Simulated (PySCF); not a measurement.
C2H7ClO2Si. Atoms are numbered in the order given.

```xyz
13

O     -2.2568     0.4077    -0.2589
C     -2.0742    -0.8899     0.2907
C     -0.6366    -1.1237     0.7689
Si     0.6200    -0.3597    -0.4050
O      2.0716    -1.1309    -0.0786
Cl     0.8170     1.6864     0.0487
H     -1.9460     1.0585     0.3998
H     -2.3151    -1.5957    -0.5319
H     -2.8016    -1.1013     1.1123
H     -0.4600    -0.6581     1.7638
H     -0.4116    -2.2053     0.8878
H      0.2731    -0.4501    -1.8596
H      2.8382    -0.8138    -0.5874
```

Geometry: PBE-D3(BJ)/def2-SVP. The structure was generated by enumeration; whether it is a known compound was not checked. The values are those of a single conformer.

These are r2SCAN/def2-TZVP run with PySCF values and carry that method's errors.

ESP charges are fitted to the potential on shells at 1.4 to 2.0 van der Waals radii. Atomic charges (e):

```json
[
 {"atom": "O1", "meta-Löwdin": "-0.53", "IAO": "-0.55", "ESP fit": "-0.56", "Löwdin": "-0.03"},
 {"atom": "C2", "meta-Löwdin": "0.02", "IAO": "-0.03", "ESP fit": "0.05", "Löwdin": "-0.37"},
 {"atom": "C3", "meta-Löwdin": "-0.49", "IAO": "-0.60", "ESP fit": "-0.28", "Löwdin": "-0.39"},
 {"atom": "Si4", "meta-Löwdin": "1.03", "IAO": "1.16", "ESP fit": "0.47", "Löwdin": "-0.10"},
 {"atom": "O5", "meta-Löwdin": "-0.74", "IAO": "-0.79", "ESP fit": "-0.61", "Löwdin": "-0.14"},
 {"atom": "Cl6", "meta-Löwdin": "-0.34", "IAO": "-0.36", "ESP fit": "-0.22", "Löwdin": "0.16"},
 {"atom": "H7", "meta-Löwdin": "0.34", "IAO": "0.35", "ESP fit": "0.40", "Löwdin": "0.17"},
 {"atom": "H8", "meta-Löwdin": "0.11", "IAO": "0.15", "ESP fit": "0.12", "Löwdin": "0.13"},
 {"atom": "H9", "meta-Löwdin": "0.09", "IAO": "0.12", "ESP fit": "0.04", "Löwdin": "0.11"},
 {"atom": "H10", "meta-Löwdin": "0.13", "IAO": "0.15", "ESP fit": "0.12", "Löwdin": "0.15"},
 {"atom": "H11", "meta-Löwdin": "0.14", "IAO": "0.17", "ESP fit": "0.13", "Löwdin": "0.15"},
 {"atom": "H12", "meta-Löwdin": "-0.12", "IAO": "-0.15", "ESP fit": "-0.06", "Löwdin": "-0.04"},
 {"atom": "H13", "meta-Löwdin": "0.35", "IAO": "0.37", "ESP fit": "0.42", "Löwdin": "0.18"}
]
```

Q: Give the Mayer and Wiberg (Löwdin basis) orders of the bonds. (The exact figures need the calculation; the answer reports its results.)

A: 
| bond | Mayer | Wiberg |
|---|---|---|
| O1–C2 | 0.97 | 1.58 |
| C2–C3 | 0.97 | 1.28 |
| C3–Si4 | 0.98 | 1.11 |
| Si4–O5 | 1.20 | 1.67 |
| Si4–Cl6 | 1.06 | 1.71 |
| O1–H7 | 0.88 | 1.01 |
| C2–H8 | 0.96 | 0.88 |
| C2–H9 | 0.96 | 0.88 |
| C3–H10 | 0.94 | 0.83 |
| C3–H11 | 0.93 | 0.84 |
| Si4–H12 | 0.93 | 0.91 |
| O5–H13 | 0.87 | 1.01 |
